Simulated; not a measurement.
Reactions of BrH₅O₂Si₂, SMILES `O[Si](O)([SiH3])Br`.

Isolated molecules relaxed with PBE0-D4/def2-TZVP; ΔE leaves out vibrations. CBS: MP2 limit from def2 TZ/QZ plus the TZ coupled-cluster correction, frozen cores. This one scheme is used for every species. Double bonds are as drawn, so ΔE can hold a change between cis and trans. Functionals use def2-TZVPP. B3LYP here is the variant with VWN-RPA as its local correlation; programs differ in this. For Br, Sc outer-core shells are correlated without core-valence functions, which leaves a few kJ/mol of doubt a bond. Scalar relativity is left out up to krypton. One conformer a species, not always the lowest.

```csv
reaction,CCSD(T)/CBS(def2) (eV)
`O[Si](O)([SiH3])Br` + `C=C[Si](N)(O)Cl` → `C=C[Si](N)(Cl)O[SiH3]` + `O[SiH](O)Br`,-1.16
`O[Si](O)([SiH3])Br` + `O[Si]O` → `O[Si]O[SiH3]` + `O[SiH](O)Br`,-1.04
`O[Si](O)([SiH3])Br` + `[OH][Sc]([Cl])[Cl]` → `[SiH3][O][Sc]([Cl])[Cl]` + `O[SiH](O)Br`,-1.18
`O[Si](O)([SiH3])Br` + `N=C(N)O` → `N/C(O)=N\[SiH3]` + `O[SiH](O)Br`,?
`O[Si](O)([SiH3])Br` + `OC[SiH2]O` → `OC[SiH2]O[SiH3]` + `O[SiH](O)Br`,?
`O[Si](O)([SiH3])Br` + `NBBr` → `O[SiH](O)[SiH3]` + `NB(Br)Br`,0.51
`O[Si](O)([SiH3])Br` + `N=C(O)F` → `O/C(F)=N/[SiH3]` + `O[SiH](O)Br`,-0.55
```

Task: Fill in the missing values. (An estimate is asked.)

Result: the program gave: `O[Si](O)([SiH3])Br` + `N=C(N)O` → `N/C(O)=N\[SiH3]` + `O[SiH](O)Br`: -0.72 eV; `O[Si](O)([SiH3])Br` + `OC[SiH2]O` → `OC[SiH2]O[SiH3]` + `O[SiH](O)Br`: -1.18 eV.

Largest T1 diagnostic: 0.015, for `O[Si]O`.

Wall-clock times of runs on species here (5 to 15 atoms): PBE0-D4/def2-TZVPP single point (17 runs), 0.6 to 6 s each on 2 to 4 threads, plus one NVIDIA H100 GPU for 2 of the runs; PBE0-D4/def2-TZVP vibrational analysis (13 runs), 16 s to 2.9 min each on 2 to 4 threads, plus one NVIDIA H100 GPU for one of the runs. They ran on various AMD EPYC, Arm Neoverse and Intel Xeon processors (where recorded). Some hosts and some GPUs were shared, and the program was a development build.
